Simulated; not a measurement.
```yaml
crystal:
  periodic: [false, false, false]
  atoms:
    - {symbol: C, position_ang: [0.959101, 2.416317, -0.667385]}
    - {symbol: C, position_ang: [1.812560, 1.633549, -1.063777]}
    - {symbol: C, position_ang: [2.792672, 0.642230, -1.504249]}
    - {symbol: C, position_ang: [3.522409, -0.092457, -0.351733]}
    - {symbol: C, position_ang: [2.602366, -0.590912, 0.769730]}
    - {symbol: C, position_ang: [1.418821, -1.444472, 0.305675]}
    - {symbol: C, position_ang: [0.459820, -1.809570, 1.443697]}
    - {symbol: C, position_ang: [-0.874151, -2.421818, 0.988020]}
    - {symbol: C, position_ang: [-1.685034, -1.561893, 0.002897]}
    - {symbol: C, position_ang: [-1.951064, -0.126786, 0.469580]}
    - {symbol: C, position_ang: [-2.781989, 0.690658, -0.534292]}
    - {symbol: C, position_ang: [-3.053349, 2.095523, -0.077451]}
    - {symbol: C, position_ang: [-2.696438, 3.215547, -0.732290]}
    - {symbol: H, position_ang: [0.192192, 3.098986, -0.326953]}
    - {symbol: H, position_ang: [2.267904, -0.098753, -2.147042]}
    - {symbol: H, position_ang: [3.543576, 1.127000, -2.165401]}
    - {symbol: H, position_ang: [4.083566, -0.940904, -0.799881]}
    - {symbol: H, position_ang: [4.283159, 0.588450, 0.084658]}
    - {symbol: H, position_ang: [2.199259, 0.292718, 1.311786]}
    - {symbol: H, position_ang: [3.209800, -1.153140, 1.512486]}
    - {symbol: H, position_ang: [1.779364, -2.368541, -0.201614]}
    - {symbol: H, position_ang: [0.855594, -0.874831, -0.462937]}
    - {symbol: H, position_ang: [0.961835, -2.508659, 2.148087]}
    - {symbol: H, position_ang: [0.255678, -0.891895, 2.038865]}
    - {symbol: H, position_ang: [-0.687180, -3.414391, 0.521482]}
    - {symbol: H, position_ang: [-1.494728, -2.624678, 1.888786]}
    - {symbol: H, position_ang: [-2.655450, -2.067500, -0.198030]}
    - {symbol: H, position_ang: [-1.166772, -1.526046, -0.981323]}
    - {symbol: H, position_ang: [-2.468048, -0.143904, 1.456199]}
    - {symbol: H, position_ang: [-0.989540, 0.404264, 0.636556]}
    - {symbol: H, position_ang: [-2.263812, 0.710324, -1.517611]}
    - {symbol: H, position_ang: [-3.752881, 0.168091, -0.701604]}
    - {symbol: H, position_ang: [-3.581821, 2.192028, 0.891061]}
    - {symbol: H, position_ang: [-2.927495, 4.216367, -0.334181]}
    - {symbol: H, position_ang: [-2.169915, 3.169095, -1.701832]}
basis:
  gaussian: {orbitals: def2-TZVP}
magnetization: {spin_polarized: true, initial_magnetization: 2}
hamiltonian: {xc: pbe0, dispersion: d4}
scf: {omitted_lower_state_checks: [starts]}
output: {orbitals: {seedname: orbitals}}
```

```sh
$ dft run in.yaml --threads 4 --pin off --events-out ev --progress --plain --max-ram 6963MiB
```

(1) Does this run fit into the memory that it is given?

## Answers

(1) No. It has 535 basis functions, and the program plans for 9 GiB where 7 GiB are given.

Timing: the PBE0-D4/def2-TZVP single point behind this (35 atoms in its input) lasted 17 s of wall time on 4 threads of Arm Neoverse V2. The host was shared, and the program was a development build.
